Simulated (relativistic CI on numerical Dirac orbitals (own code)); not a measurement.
Slater and spin-orbit integrals, No XI

Calculated at this level of theory: Dirac-Coulomb-Breit CI, KLI orbitals optimised for each configuration, QED by a radiative potential, unscaled Slater integrals (own radial code, finite nucleus).

Slater integrals F^k, G^k are unscaled and averaged over j, outside the closed core [Xe] 4f14 5d10 6p6; ζ comes from projecting the Hamiltonian with its Breit term on Σ l·s of the shell.

- 5f⁶6s²: F^2(5f,5f) = 119420, F^4(5f,5f) = 79909, F^6(5f,5f) = 59458, ζ(5f) = 7088.9 cm⁻¹; <r>(5f) = 0.853, <r^2>(5f) = 0.8384 (bohr units).
- 5f⁸: F^2(5f,5f) = 117780, F^4(5f,5f) = 78704, F^6(5f,5f) = 58512, ζ(5f) = 6849.8 cm⁻¹; <r>(5f) = 0.8642, <r^2>(5f) = 0.8618 (bohr units).
- 5f⁷6s: F^2(5f,5f) = 118600, F^4(5f,5f) = 79308, F^6(5f,5f) = 58987, ζ(5f) = 6968.1, G^3(5f,6s) = 53826 cm⁻¹; <r>(5f) = 0.8585, <r^2>(5f) = 0.85, <r>(6s) = 1.096, <r^2>(6s) = 1.333 (bohr units).

Averages of the first 7 configurations, taken without configuration mixing, which lowers the lowest level and can move excited configurations by several eV; other configurations of the list can lie among them:

```tsv
Configuration	Parity	States	Average energy above the lowest level (eV)
5f⁶6s²	even	3003	16.0
5f⁸	even	3003	121.2
5f⁷6s	odd	6864	67.8
5f⁵6s²7s	odd	4004	90.2
5f⁴6s²7s²	even	1001	172.2
5f⁵6s²8s	odd	4004	134.7
5f⁶7s²	even	3003	269.8
```

Run time: the calculation behind this took 1.5 s (wall time) on one thread (processor not recorded).
